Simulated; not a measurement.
Species: Pa XXVIII. Configuration: [Kr] 4d10 4f14 5s2 5p2. All-electron calculation, Dirac Kohn-Sham, PBE, spin-unpolarised, spherical densities, point nucleus; open shells fill j = l - 1/2 first. Program: a radial shooting solver on a logarithmic mesh with Libxc functionals.

Radial electron density D(r) = 4 pi r^2 rho(r):

```
   r/bohr * D(r) (the largest magnitude, 175, reaches the edge; | marks zero)
 0.001384 |         *
 0.001572 |           *
 0.001802 |             *
 0.002048 |                *
 0.002346 |                  *
 0.002666 |                     *
 0.003055 |                        *
 0.003472 |                           *
 0.003946 |                              *
 0.004521 |                                  *
 0.005138 |                                    *
 0.005886 |                                       *
  0.00669 |                                         *
 0.007665 |                                           *
 0.008711 |                                           *
 0.009901 |                                           *
  0.01134 |                                          *
  0.01289 |                                         *
  0.01477 |                                       *
  0.01679 |                                      *
  0.01923 |                                      *
  0.02186 |                                       *
  0.02484 |                                         *
  0.02846 |                                             *
  0.03235 |                                                 *
  0.03706 |                                                     *
  0.04212 |                                                      *
  0.04826 |                                                     *
  0.05485 |                                                  *
  0.06234 |                                              *
  0.07142 |                                           *
  0.08118 |                                           *
    0.093 |                                              *
   0.1057 |                                                  *
   0.1211 |                                                    *
   0.1376 |                                                  *
   0.1564 |                                           *
   0.1792 |                                    *
   0.2037 |                                *
   0.2334 |                                *
   0.2652 |                                   *
   0.3039 |                                    *
   0.3454 |                                 *
   0.3925 |                           *
   0.4497 |                   *
   0.5111 |             *
   0.5856 |        *
   0.6656 |    *
   0.7625 |  *
   0.8667 |*
    0.985 |*
    1.128 *
    1.283 *
    1.469 *
     1.67 *
```

D(r) has 4 maxima, at r = 0.00899, 0.0428, 0.120, 0.299 bohr, and minima at 0.0183, 0.0755, 0.215 bohr, inside which lie 2.06, 10.87, 30.36 electrons.

Timing: the calculation behind this took 0.16 s of wall time on one thread (processor not recorded).
